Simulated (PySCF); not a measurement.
PySCF was given this input:
```python
from pyscf import gto, scf, dft

mol = gto.Mole()
mol.atom = '''
    C     2.349381   -0.317800   -0.252746
    O     1.046659   -0.238082   -0.600667
    Si   -0.280227    0.156767    0.217628
    C    -1.288438    1.228145   -0.817739
    C    -1.517092   -1.487097   -0.043648
    O    -0.210841    0.491500    1.636161
    H     2.450753    0.139995    0.850833
    H     2.766958   -1.295792   -0.208642
    H     2.741141    0.300379   -0.740161
    H    -2.298421    1.318228   -0.604097
    H    -1.208770    0.722131   -2.013454
    H    -0.720175    2.168879   -0.870299
    H    -0.988901   -2.222999    0.573848
    H    -2.576727   -1.240984    0.145281
    H    -1.328116   -1.826500   -1.001926
'''
mol.basis = 'sto-3g'
mol.charge = 0
mol.spin = 1
mol.verbose = 4
mol.build()

mf = dft.UKS(mol)
mf.xc = 'tpss'
mf.kernel()
g = mf.nuc_grad_method()
grad = g.kernel()
```

**Question.** What does this run give for the Mulliken (on the basis functions themselves) charges in atom order, dipole moment, number of basis functions?

**Answer.** 
- Mulliken (on the basis functions themselves) charges in atom order = C1 -0.15, O2 -0.40, Si3 1.00, C4 -0.37, C5 -0.34, O6 -0.37, H7 0.04, H8 0.08, H9 0.12, H10 0.08, H11 0.04, H12 0.06, H13 0.06, H14 0.07, H15 0.07
- dipole moment = 0.46 D
- number of basis functions = 43

These values belong to the state on which the SCF converged, which isn't shown to be the lowest.
